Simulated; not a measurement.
Computed with an electronic-structure code on PBE0-D4/def2-TZVP structures; ΔE is electronic, products minus reactants. CCSD(T)/CBS adds triple-zeta CCSD(T) − MP2 to the extrapolated MP2 energy (def2 sets, frozen cores). Functionals use def2-TZVPP. For Se outer-core shells are correlated without core-valence functions, which leaves a few kJ/mol of doubt a bond. Scalar relativity is left out up to krypton. One conformer a species, not always the lowest.

Reaction (cleavage of the B–Si bond): `O[SiH2]B(F)F` + `C[SeH]` → `C[Se]B(F)F` + `O[SiH3]`

| level | ΔE (kcal/mol) |
| --- | --- |
| B97M-V | -20.5 |
| r2SCANh-D4 | -20.7 |
| PBE | -18.3 |
| RPA@PBE/def2-TZVPP | -19.8 |
| HF/def2-SVP | -20.9 |
| CCSD/def2-TZVPP | -19.9 |
| HF/def2-QZVPP | -19.7 |
| HF/CBS(def2) | -19.6 |

(1) What does CCSD(T)/CBS give? (Estimate.)

Largest T1 diagnostic among the species: 0.013.

Results:

(1) Computed: -20.3 kcal/mol. The listed levels differ from it by -0.2, -0.4, 2.0, 0.5, -0.6, 0.4, 0.6, 0.7 kcal/mol.

Leaving LDA and LC-ωPBE aside and taking each functional with its dispersion term where it has one, the values, not all of them listed here, spread over 2.1 kcal/mol, from r2SCAN0-D4 to PBE-D4. LDA lies −1.0 kcal/mol from PBE without D4. From BLYP to BHLYP (50 % exact exchange), in def2-TZVPP and without D4, ΔE moves by −1.5 kcal/mol. At CCSD(T), def2-SVP lies −0.9 kcal/mol from the extrapolated value and def2-TZVPP +0.1 kcal/mol.

CCSD(T)/CBS has its own doubt, a few kJ/mol and more with outer-core shells, so smaller differences from it don't rank the levels.

Wall-clock times of runs on species here (6 to 8 atoms): PBE-D4/def2-TZVPP single point (4 runs), 1.1 to 2.9 s each; CCSD(T)/def2-SVP single point (4 runs), 0.4 to 6.5 s each; MP2/def2-QZVPP single point (4 runs), 4.3 to 20 s each; PBE0-D4/def2-TZVP vibrational analysis (4 runs), 22 s to 2 min each. They ran on 2 to 4 threads of Arm Neoverse V1 (where recorded). Some hosts were shared with other jobs. The program was a development build.
